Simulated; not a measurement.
CH₆BNSi (`B[SiH2]C=N`). Charge 0, multiplicity 1.

```xyz
10

B     1.340   -0.622    1.264
Si    0.059   -0.639   -0.280
C    -1.118    0.850   -0.251
N    -1.263    1.707   -1.175
H     0.957   -0.294    2.348
H     2.482   -0.959    1.157
H    -0.751   -1.885   -0.104
H     0.683   -0.659   -1.633
H    -1.728    1.006    0.648
H    -0.662    1.495   -1.975
```

Question: What are the harmonic wavenumbers in cm⁻¹ at PBE0-D4/def2-TZVP (finite differences of forces, unscaled)? (Best estimate.)

Answer: The calculation gave: 68, 126, 175, 295, 395, 542, 569, 647, 729, 770, 815, 903, 929, 1166, 1173, 1215, 1401, 1676, 2173, 2205, 2588, 2677, 3037, 3420.

Question: Is this a minimum?

Answer: Yes, all 24 modes are real.

Question: Give the ideal-gas thermochemistry at 298.15 K and 1 bar (rigid rotor, harmonic oscillator; point group C1, symmetry number 1).

Answer: Zero-point energy 177.6 kJ/mol; H(298) − E = 197.4 kJ/mol; entropy 329.1 J/(mol·K), of which translation 162.0, rotation 106.1, vibration 61.0; G(298) − E = 99.3 kJ/mol. Modes under 100 cm⁻¹ are hindered rotations or soft bends, so the harmonic entropy is rough.

Question: And at 400, 500, 600, 800 and 1000 K?

Answer: 
| T (K) | H − E (kJ/mol) | S (J/mol/K) | G − E (kJ/mol) |
| --- | --- | --- | --- |
| 400 | 208.6 | 361.4 | 64.1 |
| 500 | 221.4 | 389.9 | 26.5 |
| 600 | 235.7 | 415.8 | -13.8 |
| 800 | 267.4 | 461.4 | -101.7 |
| 1000 | 302.6 | 500.6 | -198.0 |

Wall-clock times of runs on this molecule (10 atoms): PBE0-D4/def2-TZVP relaxation, 77 s; PBE0-D4/def2-TZVP vibrational analysis, 2 min. They ran on 2 threads of Arm Neoverse V2. The hosts were shared, so the times are rough. The program was a development build.
